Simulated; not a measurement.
All-electron atom: Pa+ in [Rn] 5f1.25 7s2 7p0.75 (fractional occupations, a model configuration).

All-electron calculation, scalar-relativistic Kohn-Sham, PBEsol, spin-unpolarised, spherical densities, point nucleus. Program: a radial shooting solver on a logarithmic mesh with Libxc functionals.

Energy parts (eV):
total: -740118.80
kinetic: 867555.24
electron-nucleus: -1870206.23
Hartree: 274927.60
exchange-correlation: -12395.41

Orbitals (lengths in bohr, moments of r in powers of bohr; r(90%) holds 90 % of the orbital's charge):
\begin{tabular}{lrrrr}
orbital & occ. & eigenvalue (eV) & r(90%) & <r^2> \\ \hline
1s & 2 & -113030.8 & 0.0256 & 0.0002695 \\
2s & 2 & -21056.07 & 0.0909 & 0.004035 \\
2p & 6 & -17551.00 & 0.0885 & 0.003592 \\
3s & 2 & -5305.267 & 0.221 & 0.02585 \\
3p & 6 & -4330.093 & 0.231 & 0.02764 \\
3d & 10 & -3472.259 & 0.217 & 0.02299 \\
4s & 2 & -1351.013 & 0.466 & 0.1198 \\
4p & 6 & -1032.474 & 0.506 & 0.1396 \\
4d & 10 & -707.9018 & 0.539 & 0.1527 \\
4f & 14 & -362.0212 & 0.562 & 0.1539 \\
5s & 2 & -307.6332 & 0.962 & 0.5189 \\
5p & 6 & -209.7704 & 1.09 & 0.6607 \\
5d & 10 & -105.8210 & 1.32 & 0.9287 \\
5f & 1.25 & -13.9008 & 2.33 & 2.582 \\
6s & 2 & -57.3430 & 2.11 & 2.475 \\
6p & 6 & -33.2120 & 2.60 & 3.677 \\
7s & 2 & -11.2563 & 5.09 & 14.29 \\
7p & 0.75 & -6.6969 & 6.58 & 23.68 \\
\end{tabular}

The highest occupied level is 7p at -6.697 eV. The density falls to 0.001 e/bohr^3 at r = 5.31 bohr.

The calculation behind this took 0.27 s of wall time on one thread (processor not recorded).
